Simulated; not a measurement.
C$_{3}$H$_{6}$AlCl$_{2}$N, singlet, at a GFN2-xTB geometry (such geometries of metal compounds can be far from the true shape), with bond 6-4 at 2.4 times its length; the program with SC-NEVPT2/STO-3G, CASSCF(6,6).

Here is a job for the program.
Input:
```yaml
crystal:
  periodic: [false, false, false]
  atoms:
    - {symbol: Al, position_ang: [0.40392109, -0.77169762, -0.15282462]}
    - {symbol: Cl, position_ang: [1.57509621, 0.40117619, -1.37931327]}
    - {symbol: Cl, position_ang: [0.82561230, -0.64075603, 1.86115191]}
    - {symbol: C, position_ang: [-0.37703854, -2.45192452, -0.87499106]}
    - {symbol: H, position_ang: [-0.79703680, -2.31521385, -1.87401777]}
    - {symbol: H, position_ang: [-2.30306494, -3.38050859, 0.64174997]}
    - {symbol: H, position_ang: [0.35120726, -3.26270408, -0.96445009]}
    - {symbol: C, position_ang: [-2.47755627, 2.68582896, 0.28195963]}
    - {symbol: C, position_ang: [-1.78511213, 1.46430355, 0.05497070]}
    - {symbol: N, position_ang: [-1.23511609, 0.47639425, -0.13113934]}
    - {symbol: H, position_ang: [-3.53666936, 2.55959658, 0.05802902]}
    - {symbol: H, position_ang: [-2.05891354, 3.46079771, -0.36032182]}
    - {symbol: H, position_ang: [-2.35800286, 2.97727699, 1.32557894]}
basis:
  gaussian:
    orbitals: STO-3G
magnetization: {spin_polarized: false}
correlation: {method: sc_nevpt2, electrons: all, active_space: {window: {electrons: 6, orbitals: 6}}}
```

Output, abridged:

```
Functional definition: HF
645 factors; integrals over basis functions are off by at most 5.5e-5 eV
mean field evaluation 1: about -35844.5467 eV, gradient 3.6e1 eV
mean field evaluation 2: about -35844.6417 eV, gradient 3.6e1 eV
mean field evaluation 4: about -35850.7426 eV, gradient 6.6e0 eV
mean field evaluation 8: about -35850.9463 eV, gradient 6.0e-2 eV
mean field -35850.94173561 eV, -1317.4978081426 hartree, gradient 1.6e-6 eV, S^2 0.000000; 0 other end points of the search recorded, 0 dependent functions left out; unrestricted orbitals would lower it
reference -35850.94173561 eV, -1317.4978081426 hartree; 39, 39 occupied and 14, 14 virtual orbitals, 645 factors
state -35858.26734938 eV, -1317.7670194832 hartree
state -35858.26734938 eV, -1317.7670194832 hartree; corrected -35863.13526025 eV, -1317.9459119080 hartree
Total energy: -35863.13526025 eV, -1317.9459119080 hartree
```
